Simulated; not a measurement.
Job for B(Cl)(OH)2(NH3) (BClH5NO2), SMILES N.OB(O)Cl (of its parts, which are bonded in the computed structure), neutral, multiplicity 1, PBE-D3(BJ)/def2-SVP.

Input:
```yaml
crystal:
  periodic: [false, false, false]
  atoms:
    - {symbol: B, position_ang: [-0.14651460, -0.40108532, 0.04767151]}
    - {symbol: Cl, position_ang: [-0.04868022, 1.51591513, 0.22371145]}
    - {symbol: O, position_ang: [0.10239165, -1.03519091, 1.28115159]}
    - {symbol: H, position_ang: [0.31459226, -0.38945465, 1.96339386]}
    - {symbol: O, position_ang: [-1.22097677, -0.88229630, -0.71750337]}
    - {symbol: H, position_ang: [-1.98958311, -1.02410966, -0.15368422]}
    - {symbol: N, position_ang: [1.13983523, -0.68304842, -0.97058456]}
    - {symbol: H, position_ang: [1.28916777, -1.69249454, -1.05256482]}
    - {symbol: H, position_ang: [1.98836989, -0.23659429, -0.61849305]}
    - {symbol: H, position_ang: [0.92742404, -0.30124063, -1.89519788]}
basis:
  gaussian:
    orbitals: def2-SVP
hamiltonian:
  xc: pbe
  dispersion: d3bj
relax: {f_tol: 0.002, max_steps: 200}
```

Output:

```
WARN dft: RAYON_NUM_THREADS=1 ignored (pool sized by the plan → 1); use --threads N
Functional definition: PBE
integrals: 0.04 GiB planned
1097 factors; their error is unknown
mean field: 0.26 GiB planned
mean field evaluation 1: about -18835.5210 eV, gradient 8.3e1 eV
mean field evaluation 2: about -18802.1213 eV, gradient 1.5e2 eV
mean field evaluation 4: about -18847.7355 eV, gradient 9.3e0 eV
mean field evaluation 8: about -18847.9087 eV, gradient 2.1e-1 eV
mean field evaluation 16: about -18847.8632 eV, gradient 1.3e-4 eV
mean field -18847.86322653 eV, -692.6461980344 hartree, gradient 3.7e-5 eV, S^2 0.000000; 0 other end points of the search recorded, 0 dependent functions left out
the calculation of the forces begins
reference -18847.86325699 eV, -692.6461991536 hartree; 25, 25 occupied and 74, 74 virtual orbitals, 1097 factors
relax step   1: F+E_penalty+E_count = -18848.06661224 eV  Δ(F+E_penalty+E_count) = +0.000e0 eV  max|allowed force component| = 4.778e-1 eV/Å  Δτ_max = 0.0000 Å  (27 SCF iters, accepted)
these checks for a lower state are left out or cut short: starts, cluster_reference, orbital_swaps, neighbouring_geometries, increment
integrals: 0.04 GiB planned
1097 factors; their error is unknown
mean field: 0.26 GiB planned
mean field -18847.87252480 eV, -692.6465397396 hartree, gradient 5.8e-6 eV, S^2 0.000000; 0 other end points of the search recorded, 0 dependent functions left out
the calculation of the forces begins
reference -18847.87255545 eV, -692.6465408658 hartree; 25, 25 occupied and 74, 74 virtual orbitals, 1097 factors
relax step   2: F+E_penalty+E_count = -18848.07563038 eV  Δ(F+E_penalty+E_count) = -9.018e-3 eV  max|allowed force component| = 2.008e-1 eV/Å  Δτ_max = 0.0101 Å  (31 SCF iters, accepted)
these checks for a lower state are left out or cut short: starts, cluster_reference, orbital_swaps, neighbouring_geometries, increment
integrals: 0.04 GiB planned
1097 factors; their error is unknown
mean field: 0.26 GiB planned
mean field evaluation 32: about -18847.8746 eV, gradient 5.8e-6 eV
mean field -18847.87460457 eV, -692.6466161696 hartree, gradient 5.8e-6 eV, S^2 0.000000; 0 other end points of the search recorded, 0 dependent functions left out
the calculation of the forces begins
reference -18847.87463529 eV, -692.6466172985 hartree; 25, 25 occupied and 74, 74 virtual orbitals, 1097 factors
relax step   3: F+E_penalty+E_count = -18848.07748478 eV  Δ(F+E_penalty+E_count) = -1.854e-3 eV  max|allowed force component| = 4.276e-2 eV/Å  Δτ_max = 0.0090 Å  (30 SCF iters, accepted)
these checks for a lower state are left out or cut short: starts, cluster_reference, orbital_swaps, neighbouring_geometries, increment
integrals: 0.04 GiB planned
1097 factors; their error is unknown
mean field: 0.26 GiB planned
mean field -18847.87438612 eV, -692.6466081418 hartree, gradient 5.8e-6 eV, S^2 0.000000; 0 other end points of the search recorded, 0 dependent functions left out
the calculation of the forces begins
reference -18847.87441687 eV, -692.6466092720 hartree; 25, 25 occupied and 74, 74 virtual orbitals, 1097 factors
relax step   4: F+E_penalty+E_count = -18848.07732079 eV  Δ(F+E_penalty+E_count) = +1.640e-4 eV  max|allowed force component| = 1.010e-1 eV/Å  Δτ_max = 0.0068 Å  (30 SCF iters, rejected (line search))
these checks for a lower state are left out or cut short: starts, cluster_reference, orbital_swaps, neighbouring_geometries, increment
integrals: 0.04 GiB planned
1097 factors; their error is unknown
mean field: 0.26 GiB planned
mean field -18847.87487209 eV, -692.6466260010 hartree, gradient 4.7e-6 eV, S^2 0.000000; 0 other end points of the search recorded, 0 dependent functions left out
the calculation of the forces begins
reference -18847.87490282 eV, -692.6466271303 hartree; 25, 25 occupied and 74, 74 virtual orbitals, 1097 factors
relax step   5: F+E_penalty+E_count = -18848.07781771 eV  Δ(F+E_penalty+E_count) = -3.329e-4 eV  max|allowed force component| = 2.440e-2 eV/Å  Δτ_max = 0.0032 Å  (24 SCF iters, accepted)
these checks for a lower state are left out or cut short: starts, cluster_reference, orbital_swaps, neighbouring_geometries, increment
integrals: 0.04 GiB planned
1097 factors; their error is unknown
mean field: 0.26 GiB planned
mean field -18847.87512679 eV, -692.6466353611 hartree, gradient 6.0e-6 eV, S^2 0.000000; 0 other end points of the search recorded, 0 dependent functions left out
the calculation of the forces begins
reference -18847.87515753 eV, -692.6466364906 hartree; 25, 25 occupied and 74, 74 virtual orbitals, 1097 factors
relax step   6: F+E_penalty+E_count = -18848.07811679 eV  Δ(F+E_penalty+E_count) = -2.991e-4 eV  max|allowed force component| = 1.334e-2 eV/Å  Δτ_max = 0.0216 Å  (30 SCF iters, accepted)
these checks for a lower state are left out or cut short: starts, cluster_reference, orbital_swaps, neighbouring_geometries, increment
integrals: 0.04 GiB planned
1097 factors; their error is unknown
mean field: 0.26 GiB planned
mean field -18847.87518082 eV, -692.6466373464 hartree, gradient 5.7e-6 eV, S^2 0.000000; 0 other end points of the search recorded, 0 dependent functions left out
the calculation of the forces begins
reference -18847.87521155 eV, -692.6466384758 hartree; 25, 25 occupied and 74, 74 virtual orbitals, 1097 factors
relax step   7: F+E_penalty+E_count = -18848.07817455 eV  Δ(F+E_penalty+E_count) = -5.777e-5 eV  max|allowed force component| = 7.749e-3 eV/Å  Δτ_max = 0.0109 Å  (29 SCF iters, accepted)
these checks for a lower state are left out or cut short: starts, cluster_reference, orbital_swaps, neighbouring_geometries, increment
integrals: 0.04 GiB planned
1097 factors; their error is unknown
mean field: 0.26 GiB planned
mean field evaluation 64: about -18847.8752 eV, gradient 9.2e-4 eV
mean field -18847.87520413 eV, -692.6466382031 hartree, gradient 5.7e-6 eV, S^2 0.000000; 0 other end points of the search recorded, 0 dependent functions left out
the calculation of the forces begins
reference -18847.87523486 eV, -692.6466393325 hartree; 25, 25 occupied and 74, 74 virtual orbitals, 1097 factors
relax step   8: F+E_penalty+E_count = -18848.07820154 eV  Δ(F+E_penalty+E_count) = -2.698e-5 eV  max|allowed force component| = 3.540e-3 eV/Å  Δτ_max = 0.0061 Å  (31 SCF iters, accepted)
these checks for a lower state are left out or cut short: starts, cluster_reference, orbital_swaps, neighbouring_geometries, increment
integrals: 0.04 GiB planned
1097 factors; their error is unknown
mean field: 0.26 GiB planned
mean field -18847.87522369 eV, -692.6466389220 hartree, gradient 5.7e-6 eV, S^2 0.000000; 0 other end points of the search recorded, 0 dependent functions left out
the calculation of the forces begins
reference -18847.87525443 eV, -692.6466400516 hartree; 25, 25 occupied and 74, 74 virtual orbitals, 1097 factors
relax step   9: F+E_penalty+E_count = -18848.07821594 eV  Δ(F+E_penalty+E_count) = -1.440e-5 eV  max|allowed force component| = 3.668e-3 eV/Å  Δτ_max = 0.0080 Å  (30 SCF iters, accepted)
these checks for a lower state are left out or cut short: starts, cluster_reference, orbital_swaps, neighbouring_geometries, increment
integrals: 0.04 GiB planned
1097 factors; their error is unknown
mean field: 0.26 GiB planned
mean field -18847.87524521 eV, -692.6466397127 hartree, gradient 5.7e-6 eV, S^2 0.000000; 0 other end points of the search recorded, 0 dependent functions left out
the calculation of the forces begins
reference -18847.87527594 eV, -692.6466408422 hartree; 25, 25 occupied and 74, 74 virtual orbitals, 1097 factors
relax step  10: F+E_penalty+E_count = -18848.07821989 eV  Δ(F+E_penalty+E_count) = -3.954e-6 eV  max|allowed force component| = 3.316e-3 eV/Å  Δτ_max = 0.0058 Å  (30 SCF iters, accepted)
these checks for a lower state are left out or cut short: starts, cluster_reference, orbital_swaps, neighbouring_geometries, increment
integrals: 0.04 GiB planned
1097 factors; their error is unknown
mean field: 0.26 GiB planned
mean field -18847.87523866 eV, -692.6466394719 hartree, gradient 9.8e-6 eV, S^2 0.000000; 0 other end points of the search recorded, 0 dependent functions left out
the calculation of the forces begins
reference -18847.87526939 eV, -692.6466406015 hartree; 25, 25 occupied and 74, 74 virtual orbitals, 1097 factors
relax step  11: F+E_penalty+E_count = -18848.07822189 eV  Δ(F+E_penalty+E_count) = -1.999e-6 eV  max|allowed force component| = 2.354e-3 eV/Å  Δτ_max = 0.0008 Å  (22 SCF iters, accepted)
these checks for a lower state are left out or cut short: starts, cluster_reference, orbital_swaps, neighbouring_geometries, increment
integrals: 0.04 GiB planned
1097 factors; their error is unknown
mean field: 0.26 GiB planned
mean field -18847.87524418 eV, -692.6466396749 hartree, gradient 3.5e-5 eV, S^2 0.000000; 0 other end points of the search recorded, 0 dependent functions left out
the calculation of the forces begins
reference -18847.87527492 eV, -692.6466408045 hartree; 25, 25 occupied and 74, 74 virtual orbitals, 1097 factors
relax step  12: F+E_penalty+E_count = -18848.07822241 eV  Δ(F+E_penalty+E_count) = -5.191e-7 eV  max|allowed force component| = 7.762e-4 eV/Å  Δτ_max = 0.0003 Å  (18 SCF iters, accepted)
integrals: 0.04 GiB planned
1097 factors; their error is unknown
mean field: 0.26 GiB planned
mean field evaluation 96: about -18847.7421 eV, gradient 9.5e0 eV
mean field -18847.87524418 eV, -692.6466396749 hartree, gradient 3.5e-5 eV, S^2 0.000000; 1 other end points of the search recorded, 0 dependent functions left out
the calculation of the forces begins
reference -18847.87527492 eV, -692.6466408045 hartree; 25, 25 occupied and 74, 74 virtual orbitals, 1097 factors
Total energy: -18848.07825315 eV, -692.6541001169 hartree
Atom 0 at    -0.150032    -0.401532     0.049191 Å, force    -0.000776    -0.000103     0.000151 eV/Å
Atom 1 at    -0.018443     1.512632     0.251389 Å, force    -0.000036     0.000028    -0.000060 eV/Å
Atom 2 at     0.083869    -1.057304     1.284121 Å, force     0.000091     0.000022    -0.000003 eV/Å
Atom 3 at     0.308346    -0.395150     1.959366 Å, force     0.000045    -0.000054     0.000243 eV/Å
Atom 4 at    -1.231766    -0.864176    -0.732982 Å, force     0.000194    -0.000055    -0.000560 eV/Å
Atom 5 at    -1.994469    -1.014886    -0.149675 Å, force     0.000365     0.000210     0.000348 eV/Å
Atom 6 at     1.140838    -0.683742    -0.973493 Å, force    -0.000168    -0.000021     0.000002 eV/Å
Atom 7 at     1.334204    -1.695385    -1.016414 Å, force     0.000047    -0.000216     0.000002 eV/Å
Atom 8 at     1.977206    -0.182741    -0.645463 Å, force     0.000338     0.000100     0.000104 eV/Å
Atom 9 at     0.906273    -0.347313    -1.918140 Å, force    -0.000101     0.000088    -0.000227 eV/Å
Dipole moment:     0.683182    -0.414994    -0.379226 e Å
```

The calculation finished and met its thresholds.

Cost: very roughly 24 core-seconds.
